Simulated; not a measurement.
Basis sets compared for Ho(fmdH)3 (C₃H₉HoN₆). Total charge 0; quintet. Geometry PBE0-D4/def2-SVP. The program on 4 threads of Arm Neoverse V2 on a shared host; times are rough, and most runs start from earlier orbitals.

Cartesian coordinates in Å:
```
Ho 0.0098 0.0480 0.0384
N -1.5773 0.4877 1.7152
C -2.5119 -0.2002 1.0847
N -2.2031 -0.7426 -0.0769
H -1.8612 0.8828 2.6023
H -3.5254 -0.3185 1.5207
H -2.9474 -1.2668 -0.5183
N 2.0440 0.0407 1.2161
C 2.1190 -1.2774 1.1827
N 1.1296 -1.9391 0.6150
H 2.8277 0.5033 1.6581
H 2.9896 -1.8108 1.6173
H 1.2356 -2.9451 0.6036
N 0.0972 2.0768 -1.1453
C 0.3902 1.4642 -2.2779
N 0.5248 0.1526 -2.2549
H 0.0016 3.0816 -1.2139
H 0.5172 2.0364 -3.2201
H 0.7399 -0.2737 -3.1468
```

In the def2 sets Ho takes a core potential; there is no spin–orbit coupling. With an open 4f shell the SCF may have ended on a state above the lowest.

```json
{"level": "PBE-D4/def2-SVP", "functions": "248", "energy (Eh)": "-1396.0561", "HOMO (eV)": "-4.68", "LUMO (eV)": "-3.45", "wall time": "45 s"}
{"level": "PBE0-D4/def2-SVP", "functions": "248", "energy (Eh)": "-1395.8796", "HOMO (eV)": "-5.95", "LUMO (eV)": "0.35", "wall time": "3.2 min"}
```

(1) Estimate the rows for PBE-D4/def2-TZVP, PBE0-D4/def2-TZVP (with forces).

Results:

(1) 
```csv
level,functions,energy (Eh),HOMO (eV),LUMO (eV),wall time
PBE-D4/def2-TZVP,425,-1396.5878,-4.96,-3.72,2.4 min
PBE0-D4/def2-TZVP (with forces),425,-1396.4032,-6.17,0.15,7.4 min
```
